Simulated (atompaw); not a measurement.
**Co PAW (atompaw): all-electron and pseudo phase curves**

Co (Z = 27), PAW, made with atompaw 4.2.0.5 (PBE, scalar-relativistic). Core [Ne] 3s2, reference 3p6 3d7 4s2 4p0. Waves: 4s (bound): rc 1.75 bohr; 4s channel at 3.95 Ry: rc 1.75 bohr; 3p (bound): rc 1.10 bohr; 4p (bound, empty): rc 1.75 bohr; 3d (bound): rc 1.00 bohr; 3d channel at 0.35 Ry: rc 1.75 bohr. Local part: bessel scheme, radius 1.25 bohr. Core correction: smooth core density matched at 1.00 bohr. Augmentation charge: besselshape compensation charge, radius 1.40 bohr; PAW radius 1.75 bohr; waves and projectors: custom polynom2 7 10 vanderbiltortho.

The phase is arctan(r·u′/u) with u = r·R(r), unwrapped; energies in Ry, scanned from -7 to 5 Ry. A pole is an energy at which the radial function vanishes at the test radius. The pseudo phase is shifted by a multiple of π to meet the all-electron one at the reference energy, and phase errors are pseudo minus all-electron; the curves can meet again beyond the range given. Levels narrower than the energy grid can be missing from the lists of poles.

Question: For each channel, where are the poles, and over which energies does the pseudopotential scatter like the atom?

Answer:

```tsv
channel	radius (bohr)	reference energy (Ry)	poles, all-electron	poles, pseudo	unbroken range about the reference energy with phases within 0.05 rad	phase error 1 Ry above the reference energy (rad)
s	1.76	-0.40	none	none	above -6.7	-0.001
p	1.76	-0.09	-4.58	-4.58	the whole range	+0.002
d	1.76	-0.60	-0.00	-0.00	below 2.3	+0.000
```

A Bessel basis up to 400 Ry misses an occupied level by 0.35 Ry, so cutoffs were not judged. Note: ghost state, extra bound levels that the all-electron valence spectrum of the same l lacks: s at -170.7 eV (other channels not judged).

Phases in the s channel:

| E (Ry) | all-electron | pseudo |
| --- | --- | --- |
| -7.00 | 1.434 | 1.359 |
| -6.76 | 1.405 | 1.354 |
| -6.52 | 1.386 | 1.348 |
| -6.28 | 1.371 | 1.343 |
| -6.04 | 1.360 | 1.337 |
| -5.80 | 1.349 | 1.331 |
| -5.56 | 1.339 | 1.324 |
| -5.32 | 1.330 | 1.317 |
| -5.08 | 1.320 | 1.310 |
| -4.84 | 1.311 | 1.302 |
| -4.60 | 1.301 | 1.293 |
| -4.36 | 1.290 | 1.284 |
| -4.12 | 1.280 | 1.274 |
| -3.88 | 1.268 | 1.264 |
| -3.64 | 1.256 | 1.252 |
| -3.40 | 1.242 | 1.239 |
| -3.16 | 1.227 | 1.225 |
| -2.92 | 1.211 | 1.209 |
| -2.68 | 1.193 | 1.191 |
| -2.44 | 1.173 | 1.171 |
| -2.20 | 1.150 | 1.149 |
| -1.96 | 1.124 | 1.123 |
| -1.72 | 1.094 | 1.093 |
| -1.48 | 1.059 | 1.059 |
| -1.24 | 1.018 | 1.018 |
| -1.00 | 0.969 | 0.969 |
| -0.76 | 0.909 | 0.909 |
| -0.52 | 0.836 | 0.836 |
| -0.28 | 0.745 | 0.745 |
| -0.04 | 0.630 | 0.630 |
| 0.20 | 0.486 | 0.486 |
| 0.44 | 0.308 | 0.307 |
| 0.68 | 0.096 | 0.095 |
| 0.92 | -0.136 | -0.137 |
| 1.16 | -0.366 | -0.368 |
| 1.40 | -0.573 | -0.575 |
| 1.64 | -0.746 | -0.747 |
| 1.88 | -0.885 | -0.886 |
| 2.12 | -0.996 | -0.997 |
| 2.36 | -1.084 | -1.085 |
| 2.60 | -1.155 | -1.155 |
| 2.84 | -1.213 | -1.213 |
| 3.08 | -1.261 | -1.261 |
| 3.32 | -1.302 | -1.302 |
| 3.56 | -1.336 | -1.336 |
| 3.80 | -1.366 | -1.366 |
| 4.04 | -1.392 | -1.392 |
| 4.28 | -1.414 | -1.414 |
| 4.52 | -1.435 | -1.435 |
| 4.76 | -1.453 | -1.453 |
| 5.00 | -1.469 | -1.470 |

The atompaw run behind this took 13 s on one thread (processor not recorded).
